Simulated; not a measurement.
Question: These are the eigenvalues of the occupied orbitals of an atom or ion with whole-number occupations (eV). All-electron calculation, scalar-relativistic Kohn-Sham, PBE, spin-unpolarised, spherical densities, point nucleus. Program: a radial shooting solver on a logarithmic mesh with Libxc functionals.

orbital  eigenvalue
1s        -216346.3
2s        -46272.52
2p        -33803.99
3s        -13721.50
3p        -10416.40
3d        -8656.989
4s        -5124.539
4p        -4046.884
4d        -3372.729
4f        -2778.127
5s        -2447.681
5p        -2044.760
5d        -1763.542
6s        -1432.573

Which element is it, and in what charge state? The configuration may be excited.

Answer: Z = 116, livermorium, charge +45: Lv45+ in [Xe] 4f14 5d1 6s2. The list shows which subshells hold electrons but not how many an open one holds; the 1s level, -7950.6 hartree, gives Z - s = 126.1 by -(Z - s)^2/2, which with screening and relativity narrows Z to a few neighbours, and the depths of the outer levels then fix element, charge and occupations together.

Cost: the run behind this took 0.14 s (wall time) on one thread (processor not recorded).
